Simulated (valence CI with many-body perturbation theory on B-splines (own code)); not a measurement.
**Level structure of No61+**

Calculated by relativistic CI+MBPT: five valence electrons over a frozen Dirac-Fock core [Kr], a basis of 7 s, 7 p, 8 d, 6 f, 4 g, 1 h functions for each j, with the one-electron correlation potential Σ1, the two-electron term Σ2, the three-electron term Σ3, Breit, model QED; selected CI, second order for the rest, scaled by the run's own slope (own B-spline code, finite nucleus).

No measured spectrum was set against this ion. As an estimate, large intervals hold to a few tenths of a per cent, small ones and those within an open d or f shell to about a per cent. Excitations out of the core, of the other parity, are not computed and may begin above about 218 eV (a cautious bound); beyond it only levels of the ground parity were kept, without lifetimes.

Levels 1 to 37 of 37, with energies above the lowest level, (4d3/2^4 4d5/2) J=5/2. "Leading %" is the weight of the configuration and term that name the level; weights of strongly mixed levels are sums over their largest components and can fall short. In the jj column 3d3/2^4 stands for four electrons in 3d with j = 3/2. Lifetimes count E1, E2, E3, M1 and M2 decay at the calculated energies, and are blank where another channel may lead or the interval is too uncertain; long ones can be off by a factor of two.

```csv
No.,Configuration,Term,J,E (× 10³ cm⁻¹),Leading %,Lifetime,Leading jj
1,4d5,2D,5/2,0.00,28,,4d3/2^4 4d5/2 (99 %)
2,4d5,6S,5/2,720.25,29,93.2 ns,4d3/2^3 4d5/2^2 (99 %)
3,4d5,4G,7/2,775.43,29,214 ns,4d3/2^3 4d5/2^2 (100 %)
4,4d5,4D,3/2,784.87,37,105 ns,4d3/2^3 4d5/2^2 (99 %)
5,4d5,2H,11/2,786.43,47,,4d3/2^3 4d5/2^2 (100 %)
6,4d5,2G,9/2,812.30,38,135 μs,4d3/2^3 4d5/2^2 (99 %)
7,4d5,2D,5/2,832.04,42,7.99 μs,4d3/2^3 4d5/2^2 (99 %)
8,4d5,2F,7/2,850.95,40,5.23 μs,4d3/2^3 4d5/2^2 (99 %)
9,4d5,2S,1/2,856.42,37,37.2 μs,4d3/2^3 4d5/2^2 (98 %)
10,4d5,2D,3/2,945.94,67,1.83 μs,4d3/2^3 4d5/2^2 (98 %)
11,4d5,6S,5/2,1488.4,40,51.2 ns,4d3/2^2 4d5/2^3 (98 %)
12,4d5,4D,7/2,1534.8,52,86.8 ns,4d3/2^2 4d5/2^3 (100 %)
13,4d5,4G,11/2,1540.7,51,130 ns,4d3/2^2 4d5/2^3 (100 %)
14,4d5,4G,9/2,1548.4,66,130 ns,4d3/2^2 4d5/2^3 (99 %)
15,4d5,2I,13/2,1569.6,100,668 ns,4d3/2^2 4d5/2^3 (100 %)
16,4d5,4D,1/2,1570.0,79,69.1 ns,4d3/2^2 4d5/2^3 (99 %)
17,4d5,4P,3/2,1579.6,54,56.0 ns,4d3/2^2 4d5/2^3 (99 %)
18,4d5,2F,5/2,1583.0,42,95.8 ns,4d3/2^2 4d5/2^3 (99 %)
19,4d5,2H,9/2,1612.7,52,90.2 ns,4d3/2^2 4d5/2^3 (100 %)
20,4d5,2G,7/2,1623.2,61,273 ns,4d3/2^2 4d5/2^3 (100 %)
21,4d5,2D,3/2,1630.3,81,211 ns,4d3/2^2 4d5/2^3 (98 %)
22,4d5,4F,5/2,1630.8,66,80.2 ns,4d3/2^2 4d5/2^3 (99 %)
23,4d5,4P,1/2,1662.6,51,119 ns,4d3/2^2 4d5/2^3 (97 %)
24,4d5,2G,7/2,1666.6,49,172 ns,4d3/2^2 4d5/2^3 (99 %)
25,4d5,2G,9/2,1708.8,82,321 ns,4d3/2^2 4d5/2^3 (99 %)
26,4d5,2P,3/2,1776.9,74,,4d3/2^2 4d5/2^3 (99 %)
27,4d5,2D,5/2,1802.3,83,,4d3/2^2 4d5/2^3 (99 %)
28,4d5,4P,5/2,2315.1,32,,4d3/2 4d5/2^4 (99 %)
29,4d5,2F,7/2,2364.1,28,,4d3/2 4d5/2^4 (100 %)
30,4d5,2H,11/2,2375.5,52,,4d3/2 4d5/2^4 (100 %)
31,4d5,4D,3/2,2375.9,33,,4d3/2 4d5/2^4 (99 %)
32,4d5,2G,9/2,2404.9,46,,4d3/2 4d5/2^4 (99 %)
33,4d5,2D,5/2,2426.5,53,,4d3/2 4d5/2^4 (99 %)
34,4d5,2G,7/2,2443.1,46,,4d3/2 4d5/2^4 (99 %)
35,4d5,2S,1/2,2466.6,40,,4d3/2 4d5/2^4 (98 %)
36,4d5,2D,3/2,2551.6,72,,4d3/2 4d5/2^4 (98 %)
37,4d5,2D,5/2,3183.0,33,,4d5/2^5 (99 %)
```

The ionisation energy to 4d4 3P_0 of the next ion comes out as 4046.8 eV (NIST: 4045 ± 12 eV (theoretical)). All 37 levels together are meant to be complete up to 1761.6 × 10³ cm⁻¹.

The run behind this took 4.6 min of wall time on one thread of Intel Xeon at 2.3 GHz. The host was shared, so the time is rough.
